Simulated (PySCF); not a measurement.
Gas-phase reaction: 2 InCH3 + 3 C4H8 (trans-2-butene) → 2 In(CH3)3 + 2 C4H6 (cyclic)

Energies from PySCF, thermal terms from the rigid-rotor harmonic-oscillator model, ideal gas at 1 bar. † marks an energy on the PBE0/def2-TZVP geometry and frequencies; other levels use their own. MP2 and CCSD(T) freeze the core. All species are closed-shell singlets. B3LYP is the form with VWN-RPA correlation. In: scalar-relativistic def2 core potential, no spin-orbit coupling. InCH3: computed as isolated molecules; such fragments, hydroxides, amides, oligomers or adducts are transient or little studied in the gas. MP2 isn't extrapolated to the basis-set limit. CCSD(T) isn't extrapolated to the basis-set limit.

```json
[
 {"level": "B3LYP/def2-TZVP†", "ΔH°(298 K), kJ": "…"},
 {"level": "BLYP/def2-TZVP†", "ΔH°(298 K), kJ": "282"},
 {"level": "CCSD(T)/def2-SVP†", "ΔH°(298 K), kJ": "…"},
 {"level": "HF/def2-TZVP†", "ΔH°(298 K), kJ": "278"},
 {"level": "M06-2X/def2-TZVP†", "ΔH°(298 K), kJ": "…"},
 {"level": "MP2/def2-SVP†", "ΔH°(298 K), kJ": "…"},
 {"level": "MP2/def2-TZVPP†", "ΔH°(298 K), kJ": "156"},
 {"level": "PBE/def2-SVP", "ΔH°(298 K), kJ": "228"},
 {"level": "PBE0/def2-TZVP", "ΔH°(298 K), kJ": "191"},
 {"level": "r2SCAN/def2-TZVP†", "ΔH°(298 K), kJ": "193"},
 {"level": "ωB97X-V/def2-TZVP†", "ΔH°(298 K), kJ": "162"}
]
```

Q: Fill in the missing entries.

A: 
- B3LYP/def2-TZVP†, ΔH°(298 K), kJ: 264
- CCSD(T)/def2-SVP†, ΔH°(298 K), kJ: 242
- M06-2X/def2-TZVP†, ΔH°(298 K), kJ: 192
- MP2/def2-SVP†, ΔH°(298 K), kJ: 194
